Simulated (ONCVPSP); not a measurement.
## curium (Cm) ONCV: all-electron and pseudo phase curves

curium, optimised norm-conserving Vanderbilt (ONCV), made with ONCVPSP 4.0.1 (PBE, scalar-relativistic). Core [Xe] 4f14 5d10, reference 5f6 6s2 6p6 6d2 7s2. Waves: 6s+7s: rc 1.95 bohr, ncon 4, nbas 8, qcut 5.5 1/bohr, 2 projectors; 6p: rc 2.60 bohr, ncon 3, nbas 8, qcut 4.5 1/bohr, 3 projectors, debl 1.5 Ha; 6d: rc 4.00 bohr, ncon 4, nbas 8, qcut 4.5 1/bohr, 2 projectors, debl 0.8 Ha; 5f: rc 1.00 bohr, ncon 4, nbas 7, qcut 11.8 1/bohr, 2 projectors, debl 1.4 Ha. Local part: polynomial inside 0.75 bohr (lpopt 5, dvloc0 1 Ha). Core correction: Teter function, fcfact 5, rcfact 1.76.

The phase is arctan(r·R′/R) of the radial function R(r), unwrapped; energies in Ha, scanned from -4 to 5 Ha. A pole is an energy at which the radial function vanishes at the test radius. The pseudo phase is shifted by a multiple of π to meet the all-electron one at the reference energy, and phase errors are pseudo minus all-electron; the curves can meet again beyond the range given. Levels narrower than the energy grid can be missing from the lists of poles.

```
channel  radius (bohr)  reference energy (Ha)  poles, all-electron            poles, pseudo  unbroken range about the reference energy with phases within 0.05 rad  phase error 1 Ha above the reference energy (rad)
      s           1.98                  -0.18                -1.69              -1.69, 0.81                                                              below 0.7                                             -2.765
      p           2.64                  -1.04          -0.85, 2.98              -0.86, 2.97                                                              below 4.8                                             +0.000
      d           4.06                  -0.11    -0.00, 1.34, 3.55  -0.00, 1.34, 2.82, 4.45                                                              below 2.0                                             +0.000
      f           1.01                  -0.39                 none                     none                                                        the whole range                                             +0.000
```

Note: ghosts flagged at negative energy: s at -846.1 eV, p at -341.4 eV, d at -365.8 eV; GHOST(+) flagged for s at 22.0 eV, p at 173.5 eV. A true bound ghost makes a file unfit for plane-wave use.

Phases in the p channel:

| E (Ha) | all-electron | pseudo |
| --- | --- | --- |
| -3.98 | 1.401 | 1.401 |
| -3.74 | 1.393 | 1.393 |
| -3.50 | 1.384 | 1.384 |
| -3.26 | 1.373 | 1.373 |
| -3.02 | 1.361 | 1.360 |
| -2.78 | 1.345 | 1.345 |
| -2.54 | 1.325 | 1.325 |
| -2.30 | 1.299 | 1.299 |
| -2.06 | 1.261 | 1.261 |
| -1.82 | 1.197 | 1.197 |
| -1.58 | 1.062 | 1.062 |
| -1.34 | 0.530 | 0.530 |
| -1.10 | -1.170 | -1.170 |
| -0.86 | -1.567 | -1.567 |
| -0.62 | -1.703 | -1.703 |
| -0.38 | -1.797 | -1.797 |
| -0.14 | -1.896 | -1.896 |
| 0.10 | -2.035 | -2.035 |
| 0.34 | -2.286 | -2.286 |
| 0.58 | -2.832 | -2.831 |
| 0.82 | -3.648 | -3.648 |
| 1.06 | -4.133 | -4.133 |
| 1.30 | -4.354 | -4.353 |
| 1.54 | -4.471 | -4.471 |
| 1.78 | -4.544 | -4.544 |
| 2.02 | -4.594 | -4.594 |
| 2.26 | -4.633 | -4.633 |
| 2.50 | -4.663 | -4.663 |
| 2.74 | -4.689 | -4.689 |
| 2.98 | -4.713 | -4.713 |
| 3.22 | -4.735 | -4.736 |
| 3.46 | -4.758 | -4.758 |
| 3.70 | -4.782 | -4.783 |
| 3.94 | -4.809 | -4.811 |
| 4.18 | -4.842 | -4.847 |
| 4.42 | -4.886 | -4.898 |
| 4.66 | -4.952 | -4.983 |
| 4.90 | -5.065 | -5.167 |

The ONCVPSP run behind this took 11 s (wall time) on one thread (processor not recorded).
